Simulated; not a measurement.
**What each rung costs, and what it gives**

Saddle point of CH$_{7}$NO$_{2}$Si, singlet (CH₇NO₂Si ([CH3][Si]([NH2])([OH])[OH]) → CH₄O₂Si ([CH2][Si]([OH])[OH]) + NH₃ (still joined by a long Si–N bond); bonds formed: N2–H4; bonds broken: C3–H4; bonds weakened to dative contacts: Si1–N2), PBE0-D4/def2-TZVP structure:

Si1  (-0.437, 0.249, -0.181)
N2  (1.224, 0.292, 0.703)
C3  (-0.518, -1.493, 0.107)
H4  (0.972, -0.867, 0.532)
O5  (-1.347, 1.426, 0.507)
O6  (-0.089, 0.757, -1.708)
H7  (2.025, 0.628, 0.182)
H8  (1.268, 0.616, 1.662)
H9  (-0.835, -1.783, 1.113)
H10  (-0.952, -2.158, -0.637)
H11  (-1.354, 2.278, 0.067)
H12  (0.043, 0.057, -2.349)
(Å)

Barriers are electronic and count from the start structure reached by relaxing down the imaginary mode.

Program: an electronic-structure code. Basis: as named in each row. Cores are frozen in the correlated methods. B3LYP uses VWN-RPA correlation. Extrapolation: Hartree–Fock as exp(−7.88 √X), correlation as X^−2.97.

Times are rough, for one single point on 8 threads of a shared host (Arm Neoverse V1).

The estimate by CCSD(T) at an estimated basis limit (MP2 extrapolated from triple and quadruple zeta, plus CCSD(T) − MP2 in triple zeta) is 3.064 eV.

```csv
method,basis,time (s),barrier (eV),method less estimate
HF,STO-3G,under 1,4.837,1.773
PBE-D4,STO-3G,under 1,3.179,0.115
SPW92,def2-SVP,under 1,2.432,-0.632
B3LYP-D4,6-31G,under 1,3.004,-0.060
PBE-D4,def2-SVP,under 1,2.614,-0.450
PBE0-D4,def2-SVP,under 1,2.831,-0.233
SPW92,def2-TZVPP,under 1,2.527,-0.537
PBE-D4,def2-TZVPP,1,2.699,-0.365
BLYP-D4,def2-TZVPP,1,2.845,-0.219
BHLYP-D4,def2-TZVPP,2,3.226,0.162
B3LYP-D4,def2-TZVPP,2,2.995,-0.069
PBE0-D4,def2-TZVPP,2,2.897,-0.167
CAM-B3LYP-D4,def2-TZVPP,2,3.071,0.007
wB97M-V,def2-SVP,2,2.911,-0.153
r2SCAN-D4,def2-TZVPP,3,2.893,-0.171
r2SCAN0-D4,def2-TZVPP,3,3.013,-0.051
B2PLYP,def2-TZVPP,3,3.038,-0.026
PBE-QIDH,def2-TZVPP,4,3.037,-0.027
CCSD(T),def2-SVP,4,3.091,0.027
RPA on PBE,def2-TZVPP,4,3.039,-0.025
wB97X-V,def2-TZVPP,4,3.073,0.009
B97M-V,def2-TZVPP,5,3.000,-0.064
wB97M-V,def2-TZVPP,5,2.999,-0.065
MP2,def2-QZVPP,14,3.023,-0.041
CCSD(T),def2-TZVPP,120,3.064,0.000
```

All methods are single points on the PBE0-D4 structures.

T1 diagnostic: at most 0.012.

Labels in which every atom is bracketed show which atoms are joined, not bond orders.
